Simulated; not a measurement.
One change: `O=C1C[SiH]1[SiH2]O` becomes `O=C1C[SiH]1[SiH3]`.

PBE0-D4/def2-TZVP geometries, multiplicity 1. Each molecule was computed in one conformer, which needn't be the lowest.

```json
{"property": "LUMO energy (PBE0/def2-TZVPP) / eV", "`O=C1C[SiH]1[SiH2]O`": "-1.57"}
{"property": "HOMO–LUMO gap (PBE/def2-TZVPP) / eV", "`O=C1C[SiH]1[SiH2]O`": "2.45"}
{"property": "HOMO energy (PBE/def2-TZVPP) / eV", "`O=C1C[SiH]1[SiH2]O`": "-5.11"}
{"property": "HOMO energy (PBE0/def2-TZVPP) / eV", "`O=C1C[SiH]1[SiH2]O`": "-6.29"}
{"property": "size of the dipole moment (PBE/def2-TZVPP) / D", "`O=C1C[SiH]1[SiH2]O`": "3.20"}
{"property": "HOMO–LUMO gap (ωB97M-V/def2-TZVPP) / eV", "`O=C1C[SiH]1[SiH2]O`": "9.00"}
```

(1) What does the change do to each property? (Estimate.)

## Answers

(1) The program gave:
| property | `O=C1C[SiH]1[SiH3]` | shift |
| --- | --- | --- |
| LUMO energy (PBE0/def2-TZVPP) / eV | -1.64 | -0.07 |
| HOMO–LUMO gap (PBE/def2-TZVPP) / eV | 2.43 | -0.02 |
| HOMO energy (PBE/def2-TZVPP) / eV | -5.16 | -0.05 |
| HOMO energy (PBE0/def2-TZVPP) / eV | -6.35 | -0.06 |
| size of the dipole moment (PBE/def2-TZVPP) / D | 2.53 | -0.67 |
| HOMO–LUMO gap (ωB97M-V/def2-TZVPP) / eV | 9.04 | 0.04 |

Dipoles are sizes alone; their direction can turn.

Positive LUMOs are unbound, so they and the gaps depend on the basis.

Wall-clock times of runs on species here (11 to 12 atoms): PBE0-D4/def2-TZVPP single point (2 runs), 3.5 to 3.8 s each; B97M-V/def2-TZVPP single point, 11 s; PBE0-D4/def2-TZVP relaxation (2 runs), 78 to 94 s each; PBE0-D4/def2-TZVP vibrational analysis, 2.8 min. They ran on 4 threads of Arm Neoverse V2 (where recorded). Some hosts were shared with other jobs. The program was a development build.
